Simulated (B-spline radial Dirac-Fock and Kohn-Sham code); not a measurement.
**Magnetic form factor of the 6d shell of Db⁺**

System: Db⁺ in the configuration [Rn] 5f14 6d2 7s2 (predicted ground configuration).

Level of theory: relativistic Hartree-Fock (Dirac-Fock) wave functions, averaged over the configuration; an atomic code on a B-spline grid. ⟨j_K⟩ is the integral of the 6d radial density with the spherical Bessel function j_K(4πsr), s = sin θ/λ.

```tsv
s (Å⁻¹)	⟨j0⟩	⟨j2⟩	⟨j4⟩
0	1.0000	0.0000	0.0000
0.04	0.9323	0.0266	0.0003
0.05	0.8964	0.0404	0.0007
0.06	0.8544	0.0562	0.0015
0.07	0.8074	0.0734	0.0026
0.09	0.7026	0.1097	0.0065
0.11	0.5907	0.1452	0.0127
0.14	0.4257	0.1891	0.0267
0.18	0.2380	0.2207	0.0512
0.22	0.1037	0.2207	0.0767
0.28	-0.0045	0.1809	0.1047
0.35	-0.0378	0.1144	0.1138
0.44	-0.0217	0.0447	0.0965
0.55	0.0066	0.0025	0.0597
0.68	0.0185	-0.0067	0.0236
0.86	0.0110	0.0027	0.0009
1.07	0.0003	0.0090	-0.0011
1.34	-0.0017	0.0056	0.0042
```

Radial moments of the shell: ⟨r²⟩ = 5.954, ⟨r⁴⟩ = 62.42, ⟨r⁶⟩ = 1075 in powers of bohr.

Values without a named source are computed, but for edge energies of neutral atoms, which are taken from tables.
